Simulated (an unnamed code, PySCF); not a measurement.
Al₂Cl₂F₄, neutral, multiplicity 1. Atoms are numbered in the order given.

```xyz
8

Al     0.0000     0.0000     1.5809
Al     0.0000     0.0000    -1.5809
Cl     0.0000     1.6370     0.0000
F     -1.4488     0.0000     2.3729
F      1.4488     0.0000     2.3729
Cl     0.0000    -1.6370     0.0000
F     -1.4488     0.0000    -2.3729
F      1.4488     0.0000    -2.3729
```

Geometry optimised at B3LYP-D3(BJ)/def2-SVP. The isomer is the one that the SMILES or the coordinates give; other isomers of the formula were not compared.

Vertical ionisation energy (IE) and electron affinity (EA) in eV. Rows of orbital energies are one-electron estimates. Where ΔSCF, EOM or ADC give a negative EA the extra electron is unbound and the value depends on the basis.

```tsv
level	IE	EA
−ε(HOMO), −ε(LUMO), HF/def2-TZVP (PySCF)	14.63	-2.00
ΔSCF, PBE0/def2-SVPD (unnamed code), final states of multiplicity 2 and 2	13.17	0.15
```

Q: What vertical singlet–triplet gap does ΔSCF give with PBE0/def2-SVPD (unnamed code)? (An estimate is asked for; the answer gives what the named calculation found.)

A: 8.28 eV (triplet above singlet where positive).
